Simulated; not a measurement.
Consider the germylene formation by 1,1-elimination: `CC[O][GeH]([CH3])[F]` → `[CH3][Ge][F]` + ethanol.

Program: an electronic-structure code. Geometries: PBE0-D4/def2-TZVP. ΔE: electronic, gas phase. CCSD(T)/CBS adds triple-zeta CCSD(T) − MP2 to the extrapolated MP2 energy (def2 sets, frozen cores). Functionals use def2-TZVPP. For Ge outer-core shells are correlated without core-valence functions, which leaves a few kJ/mol of doubt a bond. Scalar relativity is left out up to krypton. One conformer a species, not always the lowest.

`CC[O][GeH]([CH3])[F]`:

Z-matrix (Å, degrees):
```
C
C 1 1.508
H 1 1.092 2 110.6
H 1 1.093 2 110.4 3 -120.2
H 1 1.092 2 110.4 3 119.9
O 2 1.417 1 108.9 3 -60.4
H 2 1.097 1 110.3 3 178.9
H 2 1.100 1 110.0 3 60.8
Ge 6 1.761 2 120.1 1 171.5
C 9 1.924 6 107.5 2 179.8
F 9 1.746 6 106.8 2 63.8
H 9 1.539 6 110.3 2 -49.2
H 10 1.090 9 110.2 6 -174.4
H 10 1.090 9 108.9 6 -54.6
H 10 1.090 9 110.1 6 65.0
```

`[CH3][Ge][F]`:

```xyz
6

C    -0.567    0.130    0.050
Ge    0.878   -0.735   -0.993
F     2.163   -0.307    0.140
H    -1.549    0.023   -0.416
H    -0.334    1.194    0.165
H    -0.592   -0.305    1.055
```

`CCO`:

```xyz
9

C     0.658    0.508    0.378
C    -0.367   -0.561    0.069
O    -1.360   -0.125   -0.837
H     1.380    0.152    1.118
H     0.173    1.404    0.770
H     1.218    0.788   -0.520
H    -0.905   -0.843    0.977
H     0.131   -1.467   -0.305
H    -0.926    0.145   -1.650
```

CCSD(T)/CBS gives +1.64 eV.

Task: Another level gave +1.77 eV. Which?
A. CCSD(T)/def2-TZVPP
B. PBE0-D4/def2-TZVPP
C. r2SCAN/def2-TZVPP
D. MP2/def2-TZVPP

Result: A. CCSD(T)/def2-TZVPP 1.77, PBE0-D4 1.62, r2SCAN 1.69, MP2/def2-TZVPP 1.90 eV.

Largest T1 diagnostic among the species: 0.013.

From PBE to PBE0 (25 % exact exchange), in def2-TZVPP and without D4, ΔE moves by +0.19 eV. The D4 term adds +0.15 eV with B3LYP and +0.08 eV with PBE0; it sums over pairs of atoms, weighted by their polarisabilities, and B3LYP, whose exchange is more repulsive, gets the larger term.

B3LYP here is the variant with VWN-RPA as its local correlation; programs differ in this.

CCSD(T)/CBS has its own doubt, a few kJ/mol and more with outer-core shells, so smaller differences from it don't rank the levels.

Wall-clock times of runs on species here (6 to 15 atoms): PBE0-D4/def2-TZVPP single point (3 runs), 1.6 to 3.5 s each on 2 threads, plus one NVIDIA H100 GPU for one of the runs; PBE0-D4/def2-TZVP relaxation (3 runs), 11 to 24 s each on 2 threads, plus one NVIDIA H100 GPU for one of the runs; CCSD(T)/def2-TZVPP single point (3 runs), 19 to 30 s each on 2 threads, plus one NVIDIA H100 GPU for one of the runs; PBE0-D4/def2-TZVP vibrational analysis (2 runs), 39 to 63 s each on 2 threads. The processor was AMD EPYC 7R13 (where recorded). Some hosts and some GPUs were shared with other jobs. The program was a development build.
